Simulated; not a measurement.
Reaction (ligand exchange at the Si–O bond): `C[SiH](O)O[SiH2]O` + NH₃ → `C[SiH](N)O` + `O[SiH2]O`

Calculated with an electronic-structure code (gas phase, PBE0-D4/def2-TZVP geometries, no zero-point term in ΔE). CBS: MP2 limit from def2 TZ/QZ plus the TZ coupled-cluster correction, frozen cores. This one scheme is used for every species. DFT in def2-TZVPP. B3LYP here is the variant with VWN-RPA as its local correlation; programs differ in this. One conformer a species, not always the lowest.

**Question.** Is it downhill or uphill in electronic energy at CCSD(T)/CBS, and by how much? (Best estimate.)

**Answer.** Computed: Uphill: ΔE = +0.73 eV.

**Question.** What do these levels give: PBE-D4, r2SCAN-D4, ωB97X-V, ωB97M-V, PBE0, B3LYP, MP2/def2-TZVPP, SCS-MP2/def2-TZVPP, CCSD(T)/def2-TZVPP, MP2/def2-QZVPP, SCS-MP2/def2-QZVPP, CCSD/CBS(def2)? (Best estimate.)

**Answer.** The program gave: PBE-D4 0.66, r2SCAN-D4 0.73, ωB97X-V 0.72, ωB97M-V 0.72, PBE0 0.64, B3LYP 0.67, MP2/def2-TZVPP 0.72, SCS-MP2/def2-TZVPP 0.73, CCSD(T)/def2-TZVPP 0.74, MP2/def2-QZVPP 0.72, SCS-MP2/def2-QZVPP 0.73, CCSD/CBS(def2) 0.73 eV.

Largest T1 diagnostic among the species: 0.011.

The D4 term adds +0.08 eV with B3LYP and +0.05 eV with PBE0; it sums over pairs of atoms, weighted by their polarisabilities, and B3LYP, whose exchange is more repulsive, gets the larger term. From PBE to PBE0 (25 % exact exchange), in def2-TZVPP and without D4, ΔE moves by +0.03 eV.

Wall times of runs on species here (4 to 14 atoms): PBE-D4/def2-TZVPP single point (4 runs), 0.95 to 3.6 s each on 2 to 4 threads, plus one NVIDIA H100 GPU for one of the runs; PBE0-D4/def2-TZVP vibrational analysis (3 runs), 7.5 s to 2.5 min each on 2 to 4 threads. They ran on AMD EPYC 7R13 or Arm Neoverse V1 (where recorded). Some hosts and some GPUs were shared, and the program was a development build.
